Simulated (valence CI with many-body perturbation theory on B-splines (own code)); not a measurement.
**Rf LXXIII: calculated level list**

Method: relativistic CI+MBPT: four valence electrons over a frozen Dirac-Fock core [Ar] 3d10, a basis of 11 s, 11 p, 9 d, 7 f, 5 g, 2 h, 1 i functions for each j, with the one-electron correlation potential Σ1 (screened to all orders), the two-electron term Σ2, the three-electron term Σ3, Breit, model QED; selected single and double excitations, second order for the rest (own B-spline code, finite nucleus).

The last digits are not significant, and no measured levels were compared; by estimate large intervals hold to a few tenths of a per cent, small ones and those within an open d or f shell to about a per cent.

Levels 46 to 72 of 72, with energies above the lowest level, (4s^2 4p1/2^2) J=0. "Leading %" is the weight of the configuration and term that name the level; weights of strongly mixed levels are sums over their largest components and can fall short. In the jj column 3d3/2^4 stands for four electrons in 3d with j = 3/2. Lifetimes count E1, E2, E3, M1 and M2 decay at the calculated energies, and are blank where another channel may lead or the interval is too uncertain; long ones can be off by a factor of two.

```csv
No.,Configuration,Term,J,E (× 10³ cm⁻¹),Leading %,Lifetime,g,Leading jj
46,4s4p²4d,¹F,3,13663,25,60.5 fs,1.121,4s 4p1/2 4p3/2 4d3/2 (99 %)
47,4s4p²4d,³D,1,13674,21,58.5 fs,1.219,4s 4p1/2 4p3/2 4d3/2 (99 %)
48,4s4p²4d,³D,2,13693,30,46.5 fs,1.344,4s 4p1/2 4p3/2 4d3/2 (95 %)
49,4s4p²4d,³D,1,13703,38,59.4 fs,1.217,4s 4p1/2 4p3/2 4d3/2 (99 %)
50,4s4p²4d,³G,3,13705,28,60.2 fs,1.075,4s 4p1/2 4p3/2 4d3/2 (98 %)
51,4s4p²4d,³D,1,13875,38,30.2 fs,0.998,4s 4p1/2 4p3/2 4d3/2 (98 %)
52,4s4p²4d,³F,2,13894,31,30.7 fs,0.995,4s 4p1/2 4p3/2 4d3/2 (90 %)
53,4s4p²4d,³P,0,13910,69,34.0 fs,,4s 4p1/2 4p3/2 4d3/2 (84 %)
54,4s4p²4d,⁵D,4,14305,46,12.7 ps,1.380,4s 4p1/2 4p3/2 4d5/2 (100 %)
55,4s4p²4d,³G,5,14441,63,23.0 ps,1.259,4s 4p1/2 4p3/2 4d5/2 (99 %)
56,4s²4d²,³F,2,14444,38,38.1 fs,0.967,4s^2 4d3/2^2 (59 %)
57,4s4p²4d,³P,2,14450,26,63.7 fs,1.200,4s 4p1/2 4p3/2 4d5/2 (65 %)
58,4s4p²4d,³F,3,14518,40,448 fs,1.287,4s 4p1/2 4p3/2 4d5/2 (98 %)
59,4s²4d²,³P,0,14570,57,24.9 fs,,4s^2 4d3/2^2 (90 %)
60,4s4p²4d,³D,3,14574,62,280 fs,1.294,4s 4p1/2 4p3/2 4d5/2 (98 %)
61,4s4p²4d,³P,1,14588,34,512 fs,1.158,4s 4p1/2 4p3/2 4d5/2 (98 %)
62,4s4p²4d,³F,4,14607,39,377 fs,1.157,4s 4p1/2 4p3/2 4d5/2 (96 %)
63,4s4p²4d,¹D,2,14622,34,215 fs,1.091,4s 4p1/2 4p3/2 4d5/2 (95 %)
64,4s4p²4d,³D,3,14663,42,75.2 fs,1.234,4s 4p1/2 4p3/2 4d5/2 (98 %)
65,4s4p²4d,³F,4,14687,58,118 fs,1.174,4s 4p1/2 4p3/2 4d5/2 (95 %)
66,4s4p²4d,³D,1,14702,38,162 fs,0.935,4s 4p1/2 4p3/2 4d5/2 (96 %)
67,4s4p²4d,³S,1,14781,29,160 fs,1.320,4s 4p1/2 4p3/2 4d5/2 (97 %)
68,4s4p²4d,³P,0,14785,51,273 fs,,4s 4p1/2 4p3/2 4d5/2 (95 %)
69,4s4p²4d,³D,2,14798,39,92.8 fs,1.160,4s 4p1/2 4p3/2 4d5/2 (95 %)
70,4s4p²4d,¹F,3,14812,45,88.6 fs,1.063,4s 4p1/2 4p3/2 4d5/2 (95 %)
71,4s4p²4d,³P,2,14835,43,71.4 fs,1.180,4s 4p1/2 4p3/2 4d5/2 (96 %)
72,4p³4d,³D°,2,15137,29,202 fs,1.027,4p1/2^2 4p3/2 4d3/2 (92 %)
```

Where two levels of one J and parity lie close, their mixing, g and order are uncertain.

Run time: the calculation behind this took 3.1 min on one thread of Arm Neoverse V2. The host was shared with other jobs, which can slow a run.
